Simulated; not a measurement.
Mo2+, configuration [Kr] 4d4 (the NIST ground configuration).

Calculated with a radial shooting solver on a logarithmic mesh with Libxc functionals: non-relativistic Kohn-Sham, TPSS, spin-polarised, spherical densities, point nucleus; open shells are filled with parallel spins first (spin-orbit coupling, left out, can overturn this in heavy ions); meta-GGA in the generalised Kohn-Sham scheme; relativity is left out, which matters for an element this heavy.

Energy parts (hartree):
| part | energy |
|---|---|
| total | -3976.53623 |
| kinetic | 3974.70436 |
| electron-nucleus | -9441.92711 |
| Hartree | 1611.81096 |
| exchange-correlation | -121.12443 |

Orbitals (lengths in bohr, moments of r in powers of bohr; <r^-3> diverges for s and p1/2; r(max) is where P^2 peaks; r(90%) holds 90 % of the orbital's charge):
orbital  occ.  eigenvalue (hartree)  <r^-3>   r(max)   <1/r>  r(90%)
1s down     1             -711.7385       -  0.02401   41.50  0.0645
1s up       1             -711.7378       -  0.02401   41.50  0.0645
2s up       1             -99.44089       -   0.1340   9.356   0.244
2s down     1             -99.42482       -   0.1340   9.357   0.244
2p up       3             -91.56855    2303   0.1055   9.344   0.221
2p down     3             -91.55651    2303   0.1055   9.344   0.221
3s up       1             -17.48032       -   0.3939   3.244   0.649
3s down     1             -17.47354       -   0.3940   3.243   0.649
3p up       3             -14.44911   377.8   0.3816   3.149   0.657
3p down     3             -14.43993   377.4   0.3817   3.148   0.657
3d up       5              -8.92746   55.89   0.3229   2.967   0.662
3d down     5              -8.91080   55.86   0.3231   2.967   0.662
4s up       1              -2.96449       -    1.017   1.186    1.65
4s down     1              -2.86403       -    1.009   1.198    1.64
4p up       3              -2.10774   53.11    1.083   1.074    1.84
4p down     3              -1.99714   54.58    1.072   1.084    1.83
4d up       4              -0.81314   4.432    1.329  0.7821    2.64
4d down     0              -0.69988   4.350    1.339  0.7705    2.74

The highest occupied level is 4d up at -22.127 eV. For comparison, the ionisation energy in NIST's Atomic Spectra Database is 27.1 eV (semi-empirical). In exact Kohn-Sham theory the highest level is minus the ionisation energy, but local and semilocal functionals leave it too shallow, through self-interaction and a potential that decays too fast; potentials with the right tail come closer. The density falls to 0.001 e/bohr^3 at r = 3.54 bohr.

Time and hardware: the calculation behind this took 0.2 s of wall time on one thread (processor not recorded).
